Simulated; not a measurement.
Start from `COB[SiH2][SiH3]` and change one atom or group to get `CBBOC`.

PBE0-D4/def2-TZVP geometries, multiplicity 1. Each molecule was computed in one conformer, which needn't be the lowest.

```tsv
property	`COB[SiH2][SiH3]`
HOMO–LUMO gap (PBE/def2-TZVPP) / eV	4.32
LUMO energy (ωB97M-V/def2-TZVPP) / eV	0.69
HOMO energy (ωB97M-V/def2-TZVPP) / eV	-9.61
size of the dipole moment (B3LYP/def2-TZVPP) / D	2.38
HOMO–LUMO gap (PBE0/def2-TZVPP) / eV	6.39
HOMO energy (B3LYP/def2-TZVPP) / eV	-7.36
```

Q: What does the change do to each property? (Best estimate.)

A: The calculation gave: 
```tsv
property	`CBBOC`	shift
HOMO–LUMO gap (PBE/def2-TZVPP) / eV	3.74	-0.58
LUMO energy (ωB97M-V/def2-TZVPP) / eV	0.72	0.03
HOMO energy (ωB97M-V/def2-TZVPP) / eV	-9.61	0.00
size of the dipole moment (B3LYP/def2-TZVPP) / D	1.89	-0.49
HOMO–LUMO gap (PBE0/def2-TZVPP) / eV	6.09	-0.30
HOMO energy (B3LYP/def2-TZVPP) / eV	-7.16	0.20
```

With PBE0 the HOMO rises by 0.23 eV and the LUMO falls by 0.08 eV, so the gap narrows by about 0.31 eV. PBE moves the HOMO by 0.41 eV and ωB97M-V by 0.00 eV. Dipoles are sizes alone; their direction can turn.

B3LYP here is the variant with VWN-RPA as its local correlation; programs differ in this.

Positive LUMOs are unbound, so they and the gaps depend on the basis.

Wall times of runs on species here (13 to 14 atoms): PBE0-D4/def2-TZVPP single point (2 runs), 2.6 to 4.1 s each; B97M-V/def2-TZVPP single point, 9 s; PBE0-D4/def2-TZVP relaxation (2 runs), 29 to 44 s each; PBE0-D4/def2-TZVP vibrational analysis, 2.5 min. They ran on 4 threads of Arm Neoverse V1 or Arm Neoverse V2 (where recorded). Some hosts were shared, and the program was a development build.
